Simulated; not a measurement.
Species: the americium ion Am87+. Configuration: [He] 2s2 2p4.

Method: Dirac Kohn-Sham, relativistic LDA (MacDonald-Vosko exchange, VWN5 correlation), spin-unpolarised, spherical densities, finite nucleus; open shells fill j = l - 1/2 first; Fermi nuclear charge, rms radius 5.9048 fm; computed with a radial shooting solver on a logarithmic mesh with Libxc functionals.

Energy parts (hartree):
total: -17518.1758
kinetic: 23672.2771
electron-nucleus: -41893.1604
Hartree: 797.9832
exchange-correlation: -95.2758

Orbitals (lengths in bohr, moments of r in powers of bohr; r(90%) holds 90 % of the orbital's charge):
| orbital | occ. | eigenvalue (hartree) | r(90%) | <1/r> |
|---|---|---|---|---|
| 1s1/2 | 2 | -4942.265 | 0.0243 | 129.2 |
| 2s1/2 | 2 | -1211.273 | 0.0837 | 33.68 |
| 2p1/2 | 2 | -1191.941 | 0.0720 | 33.57 |
| 2p3/2 | 2 | -1020.561 | 0.0850 | 24.18 |

The highest occupied level is 2p3/2 at -27771 eV. For comparison, the ionisation energy in NIST's Atomic Spectra Database is 28040 eV (theoretical). In exact Kohn-Sham theory the highest level is minus the ionisation energy; the functional's error, spin-orbit coupling or QED terms that a run lacks, the filling of open shells and the uncertainty of a tabulated value can all part the two.

Beside tabulated values, note that spin-unpolarised runs miss the spin-polarisation part of the exchange energy of open shells.

Timing: the calculation behind this took 0.03 s of wall time on one thread (processor not recorded).
